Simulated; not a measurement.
Values are calculated unless marked as measured or tabulated.
H, configuration 1s1 (the NIST ground configuration). Code: a radial shooting solver on a logarithmic mesh with Libxc functionals. Model: non-relativistic Kohn-Sham, PBEsol, spin-polarised, spherical densities, point nucleus; open shells are filled with parallel spins first.

Normalised radial functions P(r) = r R(r), r in bohr:

```
   r/bohr * 1s up (the largest magnitude, 0.721, reaches the edge; | marks zero)
  0.09226 |            *
   0.1074 |              *
    0.125 |                *
   0.1467 |                  *
   0.1708 |                     *
   0.1989 |                        *
   0.2315 |                           *
   0.2695 |                              *
   0.3138 |                                  *
   0.3653 |                                     *
   0.4252 |                                         *
    0.495 |                                            *
   0.5763 |                                                *
   0.6709 |                                                  *
    0.781 |                                                     *
   0.9166 |                                                      *
    1.067 |                                                      *
    1.242 |                                                     *
    1.446 |                                                  *
    1.684 |                                              *
     1.96 |                                         *
    2.282 |                                   *
    2.656 |                            *
    3.092 |                      *
      3.6 |               *
    4.191 |          *
    4.879 |      *
     5.68 |   *
```

1s up: eigenvalue -7.391 eV, 0 radial nodes, <r> = 1.56 bohr, 90 % of the charge inside 2.80 bohr.

Timing: the run behind this took 0.04 s of wall time on one thread (processor not recorded).
